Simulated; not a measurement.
Results of a calculation; reference values are marked as such.
Electron density at the nucleus (e/bohr^3) across the periodic table, ions of charge +1 in their NIST ground configurations, period by period with the f blocks last; some elements are not shown. Code: a radial shooting solver on a logarithmic mesh with Libxc functionals. Model: scalar-relativistic Kohn-Sham, BLYP, spin-polarised, spherical densities, finite nucleus; open shells are filled with parallel spins first (spin-orbit coupling, left out, can overturn this in heavy ions); Fermi nuclear charge, rms radius of each element as measured or else 0.836 A^(1/3) + 0.57 fm.

Li 14  Be 35.9  B 74.3  C 132  N 213  O 324  F 468  Ne 651
Mg 1.16e+03  Al 1.51e+03  Si 1.92e+03  P 2.4e+03  S 2.96e+03  Cl 3.61e+03  Ar 4.36e+03
K 5.21e+03  Ca 6.19e+03  Sc 7.3e+03  Ti 8.55e+03  V 9.94e+03  Cr 1.15e+04  Mn 1.33e+04  Fe 1.52e+04  Co 1.74e+04  Ni 1.98e+04  Cu 2.24e+04  Zn 2.53e+04  Ga 2.86e+04  Ge 3.21e+04  As 3.6e+04  Se 4.03e+04  Br 4.5e+04  Kr 5.02e+04
Rb 5.58e+04  Sr 6.2e+04  Zr 7.61e+04  Nb 8.41e+04  Mo 9.27e+04  Tc 1.02e+05  Ru 1.13e+05  Rh 1.24e+05  Pd 1.36e+05  Ag 1.49e+05  Cd 1.64e+05  In 1.8e+05  Sn 1.97e+05  Sb 2.15e+05  Te 2.35e+05  I 2.57e+05  Xe 2.81e+05
Cs 3.07e+05  Ba 3.34e+05  Lu 1.18e+06  Hf 1.28e+06  Ta 1.4e+06  W 1.52e+06  Re 1.65e+06  Os 1.79e+06  Ir 1.95e+06  Pt 2.12e+06  Au 2.3e+06  Hg 2.5e+06  Tl 2.72e+06  Pb 2.96e+06  Bi 3.21e+06  Po 3.49e+06  At 3.81e+06  Rn 4.1e+06
Fr 4.46e+06  Ra 4.85e+06  Lr 1.78e+07  Rf 1.95e+07  Db 2.14e+07  Sg 2.34e+07  Bh 2.57e+07  Hs 2.82e+07
La 3.65e+05  Ce 3.98e+05  Pr 4.34e+05  Nd 4.73e+05  Pm 5.14e+05  Sm 5.57e+05  Eu 6.06e+05  Gd 6.59e+05  Tb 7.21e+05  Dy 7.78e+05  Ho 8.48e+05  Er 9.2e+05  Tm 1e+06  Yb 1.09e+06
Ac 5.31e+06  Th 5.73e+06  Pa 6.3e+06  U 6.77e+06  Np 7.47e+06  Pu 8.03e+06  Am 8.76e+06  Cm 9.66e+06  Bk 1.06e+07  Cf 1.15e+07  Es 1.26e+07  Fm 1.37e+07  Md 1.5e+07  No 1.64e+07

Timing: 104 timed runs behind this took 0.17 to 5.2 s of wall time each (median 0.32 s), on one thread (processor not recorded).
